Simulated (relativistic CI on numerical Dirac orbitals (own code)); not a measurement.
**What each ingredient does to the levels of Cn¹⁰³⁺**

Base calculation: Dirac-Coulomb-Breit CI, separate exchange-only KLI orbitals for each configuration, QED by a radiative potential, unscaled Slater integrals.

CI space (outside the closed core 1s2): 2s²2p⁵, 2s2p⁶, 2s²2p⁴3s, 2s²2p⁴3p, 2s²2p⁴3d, 2p⁶3s, 2s2p⁵3s, 2p⁶3p, 2p⁶3d, 2s²2p⁴4s, 2s2p⁵3p, 2s²2p⁴4p, 2s²2p³3s², 2s²2p⁴4d, 2s²2p⁴4f, 2s2p⁵3d, 2s²2p³3s3p, 2s²2p⁴5s, 2s²2p³3s3d, 2s²2p⁴5p, 2s²2p³3p², 2s²2p⁴5d, 2s²2p⁴5f, 2s²2p⁴5g, 2s²2p³3p3d, 2s²2p³3d², 2s2p⁴3s², 2s2p⁵4s, 2s2p⁵4p, 2s2p⁴3s3p, 2s2p⁵4d, 2s2p⁵4f, 2s2p⁴3s3d, 2s2p⁴3p², 2s2p⁴3p3d, 2s2p⁵5s. Levels of other configurations are missing.

Variants: (1) P86 correlation estimate; (2) QED terms removed. Shifts of the energy above 2s²2p⁵ ²P°3/2, in eV, for the lowest level and the first level of each name with at least 55 % of one term (blank where a level changes its place among those of its configuration and J or its character, or is not in the variant):

| Level | Base | Δ(1) | Δ(2) |
| --- | --- | --- | --- |
| 2s²2p⁵ ²P°3/2 | 0.0 | 0.0 | 0.0 |
| 2s²2p⁵ ²P°1/2 | 11034.0 | 0.0 | +10.9 |
| 2s2p⁶ ²S1/2 | 11925.9 | -0.1 | +78.7 |
| 2s²2p⁴3s ⁴P5/2 | 18453.7 | +1.1 | -5.2 |
| 2s²2p⁴3s ²P3/2 | 18475.5 | +1.1 | -5.3 |
| 2s²2p⁴3s ²S1/2 | 18581.4 | +1.1 | -5.1 |
| 2s²2p⁴3p ²P°1/2 | 18829.5 | +1.1 | +14.9 |
| 2s²2p⁴3p ⁴D°7/2 | 21877.2 | +1.1 | +16.0 |
| 2s²2p⁴3d ²D3/2 | 22245.5 | +1.1 | +22.9 |
| 2s²2p⁴3d ⁴F9/2 | 22709.7 | +1.1 | +21.7 |
| 2s²2p⁴3d ²P1/2 | 22737.2 | +1.1 | +21.7 |
| 2s²2p⁴4s ⁴P5/2 | 28258.6 | +1.5 | +10.5 |
| 2s²2p⁴4s ²P3/2 | 28265.6 | +1.5 | +10.5 |
| 2s²2p⁴4s ²S1/2 | 28381.7 | +1.5 | +10.5 |

At this charge energies of transitions that change n are usually good to better than 1 %, and those within a shell (Δn = 0) to a few per cent.

Ionisation energy from the two ground configurations alone: base 39441.7 eV; QED terms removed 39465.1 eV.

LS names give the leading component of a level, which can be under half, so a name can repeat, a term be missing and a line seem to break the LS rules.

Run times: 3 timed runs behind this took 1.2 to 3.1 s of wall time each, on one thread (processor not recorded).
